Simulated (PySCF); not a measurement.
Cost against size for one kind of job: PySCF 2.14.0, density-fitted response routines, B3LYP/pcJ-1 indirect spin-spin coupling, non-relativistic, gas phase. Hardware: one thread of an Arm Neoverse N1 (shared host). Times come from a shared host and carry two figures at best. Peak memory is the resident size of the whole Python process, interpreter and libraries included.

| species (SMILES) | atoms | electrons | basis functions | SCF cycles | wall time | peak memory |
| --- | --- | --- | --- | --- | --- | --- |
| C#C[C@@]1(F)C[C@@H]1F | 11 | 52 | 229 | 14 | 66 s | 0.86 GiB |
| C#C/C(F)=C/CF | 11 | 52 | 229 | 14 | ? | ? |
| C#C/C(=C/F)CF | 11 | 52 | 229 | 15 | 67 s | 0.88 GiB |
| C=C1C=C1C(F)F | 11 | 52 | 229 | 14 | 66 s | 0.86 GiB |
| CC#C/C(F)=C\F | 11 | 52 | 229 | 15 | ? | ? |
| C#C/C(F)=C\CF | 11 | 52 | 229 | 14 | 66 s | 0.93 GiB |
| C#C[C@@]1(F)C[C@H]1F | 11 | 52 | 229 | 14 | 66 s | 0.86 GiB |
| F/C=C(\F)C1=CC1 | 11 | 52 | 229 | 14 | 66 s | 0.85 GiB |
| C#CC(=C)C(F)F | 11 | 52 | 229 | 15 | 68 s | 0.86 GiB |

**Question.** Estimate the withheld figures.

**Answer.** `C#C/C(F)=C/CF`: 66 s, 0.86 GiB; `CC#C/C(F)=C\F`: 62 s, 0.91 GiB.
